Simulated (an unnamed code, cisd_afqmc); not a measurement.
System: SnH3S, charge 0, doublet. SnH3S (SMILES [S][SnH3], doublet).
B3LYP-D3(BJ)/def2-TZVP minimum from the unnamed code:
```
Sn
H 1 1.7096
H 1 1.7096 2 110.68
H 1 1.7098 2 111.01 3 123.75
S 1 2.4182 2 109.60 3 -120.99
```
Charge 0, spin multiplicity 2.

Total energies in def2-SVP, 13 correlated electrons, 14 frozen orbitals. UHF or UKS for unpaired electrons; spin-orbit terms are left out. Correlated methods leave the cores frozen (noble-gas shells, and filled d and f shells in the p block). Past Kr the def2 sets carry scalar-relativistic core potentials. AFQMC is phaseless with a CISD trial state; ± is one standard error, without the phaseless bias. Outlying blocks are dropped, and bars are widened where a walk drifts. Over all cases where full CI ran beside it in this data, AFQMC minus full CI had a median of +0.1 mEh and passed +0.4 mEh in a tenth of the cases. Spin-orbit terms, left out, reach several kcal/mol for Br and I, and more for heavier atoms.

| method | program | energy (Eh) | minus CCSDT(Q) (mEh) |
|---|---|---|---|
| HF | unnamed code | -612.47225 | 236.35 |
| MP2 | unnamed code | -612.66284 | 45.76 |
| CCSD | unnamed code | -612.70216 | 6.44 |
| CCSD(T) | unnamed code | -612.70726 | 1.34 |
| CCSDT(Q) | unnamed code | -612.70860 | 0.00 |
| AFQMC/CISD | cisd_afqmc | -612.7078 ± 0.0002 | 0.8 ± 0.2 |

Rough core times of the unnamed code's runs on a shared machine: CCSD(T) 20 s, CCSDT(Q) 2 min.
